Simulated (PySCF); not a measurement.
Structure problem from calculated spectra and properties.

Elements present: As, C, F and H. Monoisotopic mass: 141.9575 u.

| Property | Result |
| --- | --- |
| Rotational structure | rotational constants A, B, C: 6.159, 1.646, 1.563 GHz [PBE0-D3(BJ)/def2-SVP] |
| XPS | C1s 291.1, C1s 295.7, F1s 693.2 (×2) eV [ΔSCF SCAN, pcX-2 on the ionised atom, pcseg-1 elsewhere, spin-free X2C] |
| UV, first state | lowest singlet excitation: 6.68 eV (186 nm, f = 0.089) [TDDFT wB97X-D/def2-SVPD] |
| 13C NMR | chemical shifts (computed TMS as zero) by class: 106.7 (1 C), 20.7 (1 C) ppm [GIAO HF/pcSseg-2] |
| Valence photoelectron | vertical ionisation energy: 9.91 eV [ΔSCF wB97X-D/def2-SVPD] |
| NMR, other nuclei | isotropic shieldings of nuclei other than C and H, by class: 343 (2 F), 1816 (1 As) ppm [GIAO HF/pcSseg-2] |
| Dipole | 2.53 D [wB97X-D/def2-SVPD] |

Electronic properties: PySCF, gas phase, density fitting. Levels stand in brackets. NMR shifts are as computed; neighbouring signals can stand in another order in a measured spectrum. Geometry: PBE0-D3(BJ)/def2-SVP, one conformer, isolated molecule. Relativistic effects, spin–orbit coupling among them, are left out (core-ionisation runs apart) although an element past zinc is present. NMR classes are plain means over equivalent atoms (diastereotopic ones count apart unless rotation or inversion swaps them), as if these changed places fast.

Task: Which formula fits the mass and the elements?

Result: C2H5AsF2 (calculated 141.9575). No other formula that holds each of these elements comes within 0.0003 u with a fitting electron parity and a possible valence count.

Task: What is the compound? Reason from the data.

Result: Numbering: `[F:1][CH:2]([F:3])[CH2:4][AsH2:5]`. 2 carbons fall into 2 classes; from least to most shielded: CHF2 carbon [C2] (106.7 ppm), chain CH2 carbon [C4] (20.7 ppm). The other shieldings belong to: 343 ppm, fluorine of a CF2 group [F1/F3]; 1816 ppm, arsenic bonded to C and 2 H [As5]. The core levels belong to: C1s 291.1 eV, chain CH2 carbon [C4]; C1s 295.7 eV, CHF2 carbon [C2]; F1s 693.2 eV, fluorine of a CF2 group [F1/F3]. One atom of each topological class was ionised and stands for its class. No core level of As was computed. The first electron is taken from the HOMO, whose largest Löwdin shares are 0.66 on the arsenic bonded to C and 2 H, 0.13 on the chain CH2 carbon and 0.08 on each of 2 atoms of one kind (hydrogen on arsenic). By its constants the optimised geometry is an asymmetric top. Structure: `FC(F)C[AsH2]`. The assignments are read from this structure; whether some other isomer fits the data as well wasn't checked. NMR values of atoms bound to As lack the spin–orbit term that these neighbours bring.

The values belong to the conformer `[F:1][CH:2]([F:3])[CH2:4][AsH2:5]`: F1–C2–C4–As5 -58°, H–As5–C4–C2 82°, H–As5–C4–C2 174°.

Run times: 4 timed runs behind this (inputs of 10 atoms) took 27 to 50 s of wall time each, on one thread (processor not recorded). Among them: HF/pcSseg-2 NMR shielding, 27 s; PBE0-D3(BJ)/def2-SVP geometry optimisation, 33 s; TDDFT wB97X-D/def2-SVPD, 50 s. The times give a sense of scale, and aren't a controlled comparison.
